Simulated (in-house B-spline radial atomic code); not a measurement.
Bk+: [Ar] 3d10 4s2 (4p1/2)2 (4p3/2)3 4d10 4f14 5s2 5p6 5d10 5f9 6s2 6p6 7s2 (with a hole in an inner shell)

Level of theory: Dirac-Hartree-Fock, average of the jj configuration, Fermi nucleus of rms radius 5.81532 fm; calculated with an all-electron radial atomic-structure program (B-spline basis).

Screening seen three ways: the hydrogenic charge with the same mean radius, Z_r = [3n² - l(l+1)]/(2<r>), the one with the same energy, Z_e = n√(-2ε), and Slater's rules. Values are occupation-weighted means over j. An effective charge above Z reflects the relativistic contraction of the inner shells.

| shell | electrons | ε (eV) | <r> (bohr) | Z_r | Z_e | Slater |
| --- | --- | --- | --- | --- | --- | --- |
| 1s | 2 | -132610 | 0.0126 | 119.03 | 98.73 | 96.70 |
| 2s | 2 | -25515 | 0.052 | 115.38 | 86.61 | 92.85 |
| 2p | 6 | -21293 | 0.04909 | 101.85 | 79.12 | 92.85 |
| 3s | 2 | -6668.6 | 0.1356 | 99.54 | 66.42 | 85.75 |
| 3p | 6 | -5476.7 | 0.1401 | 89.20 | 60.19 | 85.75 |
| 3d | 10 | -4317 | 0.1295 | 81.07 | 53.44 | 75.85 |
| 4s | 2 | -1817.2 | 0.2928 | 81.98 | 46.23 | 69.60 |
| 4p | 5 | -1442.6 | 0.3128 | 73.53 | 41.19 | 69.60 |
| 4d | 10 | -981.87 | 0.3275 | 64.13 | 33.98 | 58.85 |
| 4f | 14 | -562.35 | 0.3188 | 56.46 | 25.72 | 47.45 |
| 5s | 2 | -442.88 | 0.6013 | 62.36 | 28.53 | 40.20 |
| 5p | 6 | -310.11 | 0.6708 | 54.41 | 23.87 | 40.20 |
| 5d | 10 | -157.77 | 0.7823 | 44.10 | 17.03 | 26.85 |
| 6s | 2 | -78.168 | 1.325 | 40.76 | 14.38 | 12.60 |
| 6p | 6 | -42.574 | 1.625 | 32.62 | 10.61 | 12.60 |
| 5f | 9 | -24.798 | 1.114 | 28.28 | 6.75 | 17.20 |
| 7s | 2 | -12.304 | 3.585 | 20.50 | 6.66 | 3.85 |

The least bound orbital is 7s1/2 at -12.3 eV, and it is also the most diffuse (<r> = 3.585 bohr). The part-filled 4p shell lies below the filled 7s shell in orbital energy.

For the 1s electron the small component carries 14.4 % of the norm, the zero-frequency Breit interaction raises the level by 615.6 eV, self-energy by 435.9 eV, and vacuum polarisation lowers it by 117.9 eV.

The run behind this took 2.4 s on one thread (processor not recorded).
